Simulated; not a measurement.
Reactions of F₃H₃Si₂ (`F[Si](F)(F)[SiH3]`).

Isolated molecules relaxed with PBE0-D4/def2-TZVP; ΔE leaves out vibrations. CBS: MP2 limit from def2 TZ/QZ plus the TZ coupled-cluster correction, frozen cores. This one scheme is used for every species, atoms too. DFT in def2-TZVPP. No spin–orbit coupling; open shells (•) take unrestricted orbitals. Spin–orbit coupling would lower the free atoms: a little for F. Elements past krypton have def2 core potentials. For Br, Ga, Ge, I, In outer-core shells are correlated without core-valence functions, so the limit isn't a true one: a few kJ/mol of doubt a bond, and 10 to 20 or more in all where bonds break to atoms. Scalar relativity is left out up to krypton. One conformer a species, not always the lowest.

```csv
reaction,CCSD(T)/CBS(def2) (kJ/mol)
`F[Si](F)(F)[SiH3]` + `Cl[SiH]1NCO1` → `F[Si](F)([SiH3])Cl` + `F[SiH]1NCO1`,?
`F[Si](F)(F)[SiH3]` + `[CH3][In]([F])[I]` → `[CH3][In]([F])[SiH3]` + `F[Si](F)(F)I`,?
`F[Si](F)(F)[SiH3]` + `O=CB(O)O` → `O=C[Si](F)(F)[SiH3]` + `OB(O)F`,?
`F[Si](F)(F)[SiH3]` + `C[O][Ga]([OH])[SH]` → `C[O][Ga]([SH])[O][SiH3]` + `F[SiH](F)F`,-110
`F[Si](F)(F)[SiH3]` + `C[O][Al]([OH])[F]` → `C[O][Al]([F])[O][SiH3]` + `F[SiH](F)F`,-117
`F[Si](F)(F)[SiH3]` + `FB(F)F` → `FB(F)[Si](F)(F)F` + `F[SiH3]`,36
`F[Si](F)(F)[SiH3]` + F• → `F[Si](F)(F)[SiH2]`• + H–F,-201
`F[Si](F)(F)[SiH3]` + `O[SiH2][GaH][OH]` → `[OH][GaH][Si](F)(F)F` + `O[SiH2][SiH3]`,10
`F[Si](F)(F)[SiH3]` + `[NH2][GeH2][OH]` → `[OH][GeH2][NH][SiH3]` + `F[SiH](F)F`,-74
`F[Si](F)(F)[SiH3]` + HBr → `F[Si](F)(F)Br` + SiH₄,-93
```

Fill in the missing values. (Best estimate.)

Computed: `F[Si](F)(F)[SiH3]` + `Cl[SiH]1NCO1` → `F[Si](F)([SiH3])Cl` + `F[SiH]1NCO1`: +2.5 kJ/mol; `F[Si](F)(F)[SiH3]` + `[CH3][In]([F])[I]` → `[CH3][In]([F])[SiH3]` + `F[Si](F)(F)I`: +39.8 kJ/mol; `F[Si](F)(F)[SiH3]` + `O=CB(O)O` → `O=C[Si](F)(F)[SiH3]` + `OB(O)F`: +49.5 kJ/mol.

Largest T1 diagnostic: 0.015, for `O=CB(O)O`.

Wall-clock times of runs on species here (2 to 13 atoms): PBE0-D4/def2-TZVPP single point (28 runs), 0.15 to 9 s each on 2 to 4 threads, plus one NVIDIA H100 GPU for 2 of the runs; PBE0-D4/def2-TZVP vibrational analysis (22 runs), 1.2 s to 5.5 min each on 2 to 4 threads, plus one NVIDIA H100 GPU for one of the runs. They ran on various AMD EPYC, Arm Neoverse and Intel Xeon processors (where recorded). Some hosts and some GPUs were shared, so the times are rough. The program was a development build.
